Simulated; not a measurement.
Relaxed structures of C$_{2}$H$_{5}$NSi, singlet (PBE0-D4/def2-TZVP; forces vanish, vibrations not checked; lower isomers may exist, and structures with a doubtful reference or unclear bonds are left out; Å). Computed with an electronic-structure code (basis: def2-TZVPP); correlated methods freeze the cores.

Problem. Rank them by CCSD(T) energy, lowest first, and give each one's height above the lowest. Links in brackets join atoms within 1.22 times the sum of their covalent radii (1.1 for two metals). (To be estimated.)
A.
C₂H₅NSi ([CH2][CH][Si][NH2])
```
9
angstrom
N -0.9745 1.4628 -1.6607
Si -1.4778 0.6181 -0.2611
C 0.0521 -0.4540 -0.0244
C 0.0797 -1.3061 1.0026
H -0.0951 1.3477 -2.1431
H 0.9230 -0.4189 -0.6826
H -1.5590 2.1554 -2.1007
H 0.9222 -1.9609 1.2114
H -0.7616 -1.3814 1.6895
```
B.
C₂H₅NSi (N=C1C[SiH2]1)
```
9
angstrom
N -1.0352 0.7188 -1.5181
Si 1.0558 0.1833 0.6524
C -0.3414 0.2969 -0.5594
C -0.5057 -0.8320 0.4154
H -0.5920 1.5259 -1.9592
H 2.3563 -0.3968 0.2497
H 1.1374 1.1174 1.7974
H -0.4369 -1.8352 -0.0031
H -1.3257 -0.7315 1.1252
```
C.
C₂H₅NSi (N=[Si]1CC1)
```
9
angstrom
N -1.0760 1.0737 -1.8991
Si -0.3484 0.3935 -0.6592
C 0.8872 0.0681 0.6324
C -0.3904 -0.9103 0.5832
H -0.6531 1.8761 -2.3491
H 1.8386 -0.4032 0.3993
H 0.9564 0.6925 1.5194
H -0.1666 -1.9425 0.3266
H -1.0478 -0.8478 1.4465
```
D.
C₂H₅NSi (CC=[Si]=N)
```
9
angstrom
N -0.3145 1.4337 -2.3593
Si -0.2625 0.8577 -0.8842
C 0.2237 -0.0810 0.4449
C -0.4419 -1.3181 0.9765
H -0.9446 2.1749 -2.6330
H -1.1629 -1.7400 0.2745
H 0.9346 0.4286 1.0919
H 0.3128 -2.0897 1.1630
H -0.9648 -1.1402 1.9211
```

Solution. Computed: A (0.000 eV), C (1.410 eV), B (1.613 eV), D (1.944 eV). Heights count from the lowest.

T1 diagnostic: at most 0.018. The restricted Hartree–Fock reference is unstable towards an unrestricted one at one or more of these structures.

For scale, one of the runs: CCSD(T)/def2-TZVPP, 205 basis functions, launched by `dft run in.yaml --threads 2 --pin off --events-out ev --progress --plain --max-ram 4352MiB`. Time: 69 s of wall clock on 2 CPU threads of an Arm Neoverse V2; the host was shared. Peak host memory: 2.6 GiB.
